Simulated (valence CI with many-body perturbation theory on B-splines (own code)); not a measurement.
Results of a calculation; reference values are marked as such.
## Db73+: what the settings do

Level of theory: valence CI with perturbative core correlation (CI+MBPT): four valence electrons over a frozen Dirac-Fock core [Ar] 3d10, radial functions for each j: 6 s, 6 p, 5 d, 3 f, 1 g, with the one-electron correlation potential Σ1, the two-electron term Σ2, the three-electron term Σ3, Breit, model QED; selected CI, second order for the rest, scaled by the run's own slope (own B-spline code, finite nucleus).

No measured spectrum was set against this ion. As an estimate, large intervals hold to a few tenths of a per cent, small ones and those within an open d or f shell to about a per cent.

The reference run has the lowest level (4s^2 4p1/2^2) J=0 and an ionisation energy of 6280.74 eV. Its largest variational space holds 10000 state functions.

Levels are named by their leading jj configuration (3d3/2^4 stands for four electrons in 3d with j = 3/2), which in mixed levels can hold well under half, so a name can repeat and another be missing.

Changed runs:
A. highest l in the core sums 6 → 7
B. three-electron term on → off
C. correlating orbitals by l 3 3 3 2 1 → 4 5 5 1 1; size limit of the variational space 10000 → 6000
D. Davidson tolerance 2e-05 → 0.03 (bad on purpose)

Excitation energies of the reference run in cm⁻¹, and shifts in cm⁻¹:

```tsv
Level	Reference	A	B	C	D
(4s^2 4p1/2 4p3/2) J=1	5210290	-17	-233	-103	0
(4s^2 4p1/2 4p3/2) J=2	5263370	-17	-112	-35	0
(4s 4p1/2^2 4p3/2) J=2	6734450	+0.4	-518	-120	0
(4s 4p1/2^2 4p3/2) J=1	6918440	+0.6	-270	+23	0
(4s^2 4p1/2 4d3/2) J=2	7365560	-0.3	-364	+101	0
(4s^2 4p1/2 4d3/2) J=1	7627060	+0.2	+92	+344	+0.5
(4s^2 4p1/2 4d5/2) J=2	8498230	-10	-198	+160	+0.1
(4s^2 4p1/2 4d5/2) J=3	8515760	-10	-115	+226	0
(4s 4p1/2^2 4d3/2) J=1	8906610	+17	-566	+184	0
(4s 4p1/2^2 4d3/2) J=2	8962550	+17	-415	+239	0
(4s 4p1/2^2 4d5/2) J=3	10004300	+9.3	-554	+219	0
(4s 4p1/2^2 4d5/2) J=2	10112000	+7.8	-174	+338	+0.1
Ionisation energy (eV)	6280.74	-0.0098	+0.21	-0.021	0
```

Cost: 5 timed runs behind this needed 23 to 24 s of wall time each (median 24 s), on one thread of Arm Neoverse V2. The hosts were shared with other jobs.
